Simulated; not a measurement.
All-electron atom: the oxygen ion O3+ in 2s2 2p3 (not the ground configuration).

Calculated with a radial shooting solver on a logarithmic mesh with Libxc functionals: non-relativistic Kohn-Sham, BP86, spin-polarised, spherical densities, point nucleus; open shells are filled with parallel spins first.

Energy parts (eV):
part                     energy
total                  -789.752
kinetic                 786.499
electron-nucleus      -1849.950
Hartree                 385.507
exchange-correlation   -111.809

Orbitals (lengths in bohr, moments of r in powers of bohr; <r^-3> diverges for s and p1/2; r(max) is where P^2 peaks):
orbital	occ.	eigenvalue (eV)	r(max)	<r^-3>	<r>
2s up	1	-94.9042	0.7156	-	0.8650
2s down	1	-87.9052	0.7280	-	0.8903
2p up	3	-84.7265	0.5656	14.84	0.7512
2p down	0	-74.4105	0.5982	12.89	0.8011

The highest occupied level is 2p up at -84.726 eV. The spin density at the nucleus is 1.409 e/bohr^3 (2s 1.409), a Fermi contact field of 73.9 T. The electron density at the nucleus is 28.59 e/bohr^3.

Timing: the run behind this took 0.05 s on one thread (processor not recorded).
